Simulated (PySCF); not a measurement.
All values below come from TPSS-D3(BJ)/def2-TZVP // TPSS-D3(BJ)/def2-SVP (PySCF 2.14.0). All species are isolated molecules in the gas phase. 

Reference species: [Os(Cl)4]- (charge -1, multiplicity 2).

| Item | Result |
|---|---|
| spin population on the central atom (Mulliken) | 0.90 |
| charge on the central atom (Mulliken) | 0.69 e |
| mean distance from the central atom to its bonded neighbours | 2.318 Å |

Changed species: [Ni(Cl)4]- (excited doublet) (M = Ni, multiplicity 2; the reference has M = Os, multiplicity 2).

Question: What does the change do to the spin population on the central atom (Mulliken), charge on the central atom (Mulliken) and mean distance from the central atom to its bonded neighbours?

Answer: the spin population on the central atom (Mulliken) decreases by 0.12, to 0.78; the charge on the central atom (Mulliken) falls by 0.22 e, to 0.47 e; the mean distance from the central atom to its bonded neighbours falls by 0.133 Å, to 2.185 Å.
